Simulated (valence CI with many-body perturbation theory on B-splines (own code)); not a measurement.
## Level structure of Cn CVIII

Computed by valence CI with perturbative core correlation (CI+MBPT): three valence electrons over a frozen Dirac-Fock core [He], a basis of 11 s, 11 p, 10 d, 8 f, 5 g, 2 h functions for each j, with the one-electron correlation potential Σ1, the two-electron term Σ2, the three-electron term Σ3, Breit, model QED; selected CI, second order for the rest, scaled by the run's own slope (own B-spline code, finite nucleus).

The last digits are not significant, and no measured levels were compared; by estimate large intervals hold to a few tenths of a per cent, small ones and those within an open d or f shell to about a per cent. The start configuration was taken from a lighter ion of the sequence.

Levels 181 to 209 of 209, with energies above the lowest level, (2s^2 2p1/2) J=1/2. "Leading %" is the weight of the configuration and term that name the level; weights of strongly mixed levels are sums over their largest components and can fall short. In the jj column 3d3/2^4 stands for four electrons in 3d with j = 3/2.

```csv
No.,Configuration,Term,J,E (Ry),Leading %,Second component,Leading jj
181,2p²5p,²P°,3/2,3489.7,37,18 % 2p²5p ⁴D°,2p1/2^2 5p3/2 (98 %)
182,2p²5d,²D,3/2,3490.5,44,31 % 2p²5d ⁴F,2p1/2^2 5d3/2 (98 %)
183,2p²3d,⁴D,7/2,3496.5,49,36 % 2p²3d ⁴F,2p1/2 2p3/2 3d5/2 (100 %)
184,2p²3d,²G,9/2,3497.0,66,34 % 2p²3d ⁴F,2p1/2 2p3/2 3d5/2 (100 %)
185,2p²3d,²P,3/2,3498.3,49,22 % 2p²3d ⁴P,2p1/2 2p3/2 3d5/2 (100 %)
186,2p²3d,²F,5/2,3498.3,40,34 % 2p²3d ²D,2p1/2 2p3/2 3d5/2 (100 %)
187,2p²3d,⁴P,5/2,3499.8,44,34 % 2p²3d ²D,2p1/2 2p3/2 3d5/2 (98 %)
188,2p²3d,²F,7/2,3500.1,72,17 % 2p²3d ⁴F,2p1/2 2p3/2 3d5/2 (100 %)
189,2p²5d,²D,5/2,3502.0,38,17 % 2p²5d ⁴D,2p1/2^2 5d5/2 (96 %)
190,2p²3d,²D,3/2,3502.0,59,23 % 2p²3d ²P,2p1/2 2p3/2 3d5/2 (100 %)
191,2p²5f,²F°,5/2,3502.2,43,28 % 2p²5f ⁴G°,2p1/2^2 5f5/2 (98 %)
192,2p²3d,²P,1/2,3502.3,54,39 % 2p²3d ²S,2p1/2 2p3/2 3d5/2 (100 %)
193,2p²5f,²F°,7/2,3507.4,39,16 % 2p²5f ²G°,2p1/2^2 5f7/2 (98 %)
194,2p²5g,²G,7/2,3507.4,43,27 % 2p²5g ⁴H,2p1/2^2 5g7/2 (98 %)
195,2p²5g,²G,9/2,3510.4,39,17 % 2p²5g ⁴F,2p1/2^2 5g9/2 (98 %)
196,2s²6s,²S,1/2,3550.5,98,,2s^2 6s (98 %)
197,2s²6p,²P°,1/2,3551.6,98,,2s^2 6p1/2 (98 %)
198,2s2p6s,⁴P°,1/2,3570.9,72,28 % 2s2p6s ²P°,2s 2p1/2 6s (100 %)
199,2s2p6p,⁴D,1/2,3571.8,61,22 % 2s2p6p ²P,2s 2p1/2 6p1/2 (100 %)
200,2s2p6s,⁴P°,3/2,3573.6,56,44 % 2s2p6s ²P°,2s 2p1/2 6s (100 %)
201,2s2p6s,²P°,1/2,3574.0,83,17 % 2s2p6s ⁴P°,2s 2p1/2 6s (100 %)
202,2s2p6p,⁴D,3/2,3574.5,38,36 % 2s2p6p ²D,2s 2p1/2 6p1/2 (100 %)
203,2s2p6p,⁴P,1/2,3575.0,37,22 % 2s2p6p ²P,2s 2p1/2 6p1/2 (100 %)
204,2s²6p,²P°,3/2,3580.8,98,,2s^2 6p3/2 (98 %)
205,2s²6d,²D,3/2,3581.4,98,,2s^2 6d3/2 (98 %)
206,2s²6d,²D,5/2,3587.9,98,,2s^2 6d5/2 (98 %)
207,2s²6f,²F°,5/2,3588.2,98,,2s^2 6f5/2 (98 %)
208,2s²6f,²F°,7/2,3591.2,98,,2s^2 6f7/2 (98 %)
209,2s²6g,²G,7/2,3591.3,98,,2s^2 6g7/2 (98 %)
```

Time and hardware: the run behind this took 1.7 min of wall time on one thread of Arm Neoverse V1. The host was shared, so the time is rough.
